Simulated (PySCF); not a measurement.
One group Y is varied and pulled off as a radical: Y-Sn(OCH3)3. Gas-phase values, no solvent. Each species was relaxed from one start; no search for lower structures was made at this level. In the def2 sets, heavy atoms carry core potentials. Strings in code marks are SMILES.

The LUMO from two functionals at the same geometries (PBE0-D3(BJ)/def2-SVP), both in PySCF: PBE-D3(BJ)/def2-SVP and CAM-B3LYP-D3(BJ)/def2-SVP. 

```
species                                                 CAM-B3LYP-D3(BJ)/def2-SVP (eV)
------------------------------------------------------  ------------------------------
Y = benzyl                                                                        0.14
Y = trifluoromethyl (`C[O][Sn]([O]C)([O]C)[C](F)(F)F`)                           -0.24
Y = cyclopentyl                                                                   0.51
Y = but-3-enyl (`C=CC[CH2][Sn]([O]C)([O]C)[O]C`)                                  0.60
```

Q: What does PBE-D3(BJ)/def2-SVP give for each?

A: 
- Y = benzyl: -1.88
- Y = trifluoromethyl (`C[O][Sn]([O]C)([O]C)[C](F)(F)F`): -2.22
- Y = cyclopentyl: -1.55
- Y = but-3-enyl (`C=CC[CH2][Sn]([O]C)([O]C)[O]C`): -1.49
Over these rows, drawn at random from the members with no instability flagged (it was tested for open shells, ions and some series alone), PBE minus CAM-B3LYP-D3(BJ): mean -2.04 eV, from -2.09 eV to -1.99 eV.
